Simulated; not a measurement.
Values are calculated unless marked as measured or tabulated.
All-electron atom: No44+ in [Kr] 4d10 4f12.

Code: a radial shooting solver on a logarithmic mesh with Libxc functionals. Model: scalar-relativistic Kohn-Sham, LDA (Slater exchange, VWN5 correlation), spin-polarised, spherical densities, finite nucleus; open shells are filled with parallel spins first (spin-orbit coupling, left out, can overturn this in heavy ions); Fermi nuclear charge, rms radius 5.9 fm (estimated from 0.836 A^(1/3) + 0.57 fm).

Energy parts (eV):
part                       energy
total                  -963776.43
kinetic                1196634.74
electron-nucleus      -2391951.20
Hartree                 244684.47
exchange-correlation    -13144.44

Orbitals (lengths in bohr, moments of r in powers of bohr):
[
 {"orbital": "1s down", "occ.": "1", "eigenvalue (eV)": "-151579.1", "<1/r>": "149.7"},
 {"orbital": "1s up", "occ.": "1", "eigenvalue (eV)": "-151579.1", "<1/r>": "149.7"},
 {"orbital": "2s up", "occ.": "1", "eigenvalue (eV)": "-30920.30", "<1/r>": "35.38"},
 {"orbital": "2s down", "occ.": "1", "eigenvalue (eV)": "-30920.10", "<1/r>": "35.38"},
 {"orbital": "2p up", "occ.": "3", "eigenvalue (eV)": "-24979.60", "<1/r>": "27.63"},
 {"orbital": "2p down", "occ.": "3", "eigenvalue (eV)": "-24979.41", "<1/r>": "27.63"},
 {"orbital": "3s up", "occ.": "1", "eigenvalue (eV)": "-9291.183", "<1/r>": "12.91"},
 {"orbital": "3s down", "occ.": "1", "eigenvalue (eV)": "-9288.090", "<1/r>": "12.92"},
 {"orbital": "3p up", "occ.": "3", "eigenvalue (eV)": "-7675.893", "<1/r>": "10.78"},
 {"orbital": "3p down", "occ.": "3", "eigenvalue (eV)": "-7672.514", "<1/r>": "10.79"},
 {"orbital": "3d up", "occ.": "5", "eigenvalue (eV)": "-6498.813", "<1/r>": "9.869"},
 {"orbital": "3d down", "occ.": "5", "eigenvalue (eV)": "-6496.083", "<1/r>": "9.872"},
 {"orbital": "4s up", "occ.": "1", "eigenvalue (eV)": "-3648.241", "<1/r>": "5.780"},
 {"orbital": "4s down", "occ.": "1", "eigenvalue (eV)": "-3643.820", "<1/r>": "5.777"},
 {"orbital": "4p up", "occ.": "3", "eigenvalue (eV)": "-3107.548", "<1/r>": "4.963"},
 {"orbital": "4p down", "occ.": "3", "eigenvalue (eV)": "-3103.504", "<1/r>": "4.960"},
 {"orbital": "4d up", "occ.": "5", "eigenvalue (eV)": "-2651.702", "<1/r>": "4.516"},
 {"orbital": "4d down", "occ.": "5", "eigenvalue (eV)": "-2647.730", "<1/r>": "4.513"},
 {"orbital": "4f up", "occ.": "7", "eigenvalue (eV)": "-2212.241", "<1/r>": "4.211"},
 {"orbital": "4f down", "occ.": "5", "eigenvalue (eV)": "-2207.630", "<1/r>": "4.209"},
 {"orbital": "5s up", "occ.": "0", "eigenvalue (eV)": "-1890.264", "<1/r>": "3.028"},
 {"orbital": "5s down", "occ.": "0", "eigenvalue (eV)": "-1888.223", "<1/r>": "3.026"},
 {"orbital": "5p up", "occ.": "0", "eigenvalue (eV)": "-1674.426", "<1/r>": "2.692"},
 {"orbital": "5p down", "occ.": "0", "eigenvalue (eV)": "-1672.666", "<1/r>": "2.690"}
]

The highest occupied level is 4f down at -2207.6 eV. The electron density at the nucleus is 1.625e+07 e/bohr^3 (large components only). For comparison, the ionisation energy in NIST's Atomic Spectra Database is 2110 eV (theoretical). In exact Kohn-Sham theory the highest level is minus the ionisation energy, but local and semilocal functionals leave it too shallow, through self-interaction and a potential that decays too fast; potentials with the right tail come closer.

The calculation behind this took 0.2 s of wall time on one thread (processor not recorded).
